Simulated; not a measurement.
The numbers below are computed, except where a source is named.
Yb XXV, 46 electrons, occupied as [Ar] 3d10 4s1.5 4p6 4d10 4f0.5 (fractional occupations, a model configuration).

Level of theory: scalar-relativistic Kohn-Sham, PBE, spin-polarised, spherical densities, finite nucleus; open shells are filled with parallel spins first (spin-orbit coupling, left out, can overturn this in heavy ions); Fermi nuclear charge, rms radius 5.3108 fm (a radial shooting solver on a logarithmic mesh with Libxc functionals).

Energy parts (hartree):
| part | energy |
|---|---|
| total | -13809.5289 |
| kinetic | 15067.4518 |
| electron-nucleus | -32655.3873 |
| Hartree | 4041.3851 |
| exchange-correlation | -262.9785 |

Orbitals (lengths in bohr, moments of r in powers of bohr; r(max) is where P^2 peaks):
| orbital | occ. | eigenvalue (hartree) | r(max) | <1/r> | <r^4> |
|---|---|---|---|---|---|
| 1s up | 1 | -2277.781 | 0.01237 | 80.62 | 7.557e-07 |
| 1s down | 1 | -2277.766 | 0.01237 | 80.62 | 7.557e-07 |
| 2s up | 1 | -409.1088 | 0.07060 | 18.79 | 0.0001163 |
| 2s down | 1 | -409.0979 | 0.07060 | 18.79 | 0.0001163 |
| 2p up | 3 | -363.8836 | 0.05757 | 17.25 | 0.00008938 |
| 2p down | 3 | -363.8729 | 0.05757 | 17.25 | 0.00008937 |
| 3s up | 1 | -114.0382 | 0.1994 | 6.961 | 0.004285 |
| 3s down | 1 | -114.0071 | 0.1994 | 6.962 | 0.004282 |
| 3p up | 3 | -100.3944 | 0.1965 | 6.482 | 0.004528 |
| 3p down | 3 | -100.3631 | 0.1965 | 6.484 | 0.004524 |
| 3d up | 5 | -83.80569 | 0.1603 | 6.133 | 0.003509 |
| 3d down | 5 | -83.77934 | 0.1603 | 6.135 | 0.003504 |
| 4s up | 1 | -42.85657 | 0.4436 | 3.121 | 0.08177 |
| 4s down | 0.5 | -42.78606 | 0.4437 | 3.119 | 0.08191 |
| 4p up | 3 | -38.07755 | 0.4596 | 2.902 | 0.09861 |
| 4p down | 3 | -38.01009 | 0.4597 | 2.900 | 0.09883 |
| 4d up | 5 | -31.86945 | 0.4624 | 2.675 | 0.1164 |
| 4d down | 5 | -31.80494 | 0.4625 | 2.673 | 0.1167 |
| 4f up | 0.5 | -25.14868 | 0.4072 | 2.414 | 0.1186 |
| 4f down | 0 | -25.08493 | 0.4072 | 2.413 | 0.1192 |
| 5s up | 0 | -21.68105 | 0.8603 | 1.637 | 0.9140 |
| 5s down | 0 | -21.65456 | 0.8609 | 1.636 | 0.9164 |
| 5p up | 0 | -19.76798 | 0.9069 | 1.536 | 1.130 |
| 5p down | 0 | -19.74350 | 0.9075 | 1.534 | 1.133 |
| 5d up | 0 | -17.20801 | 0.9630 | 1.420 | 1.469 |
| 5d down | 0 | -17.18568 | 0.9637 | 1.419 | 1.474 |
| 5f up | 0 | -14.51681 | 1.010 | 1.290 | 1.890 |
| 5f down | 0 | -14.49655 | 1.011 | 1.289 | 1.897 |

The highest occupied level is 4f up at -684.33 eV. The density falls to 0.001 e/bohr^3 at r = 1.36 bohr. The spin density at the nucleus is 1833 e/bohr^3 (1s 6, 2s 2, 3s -3, 4s 1829).

The calculation behind this took 0.23 s on one thread (processor not recorded).
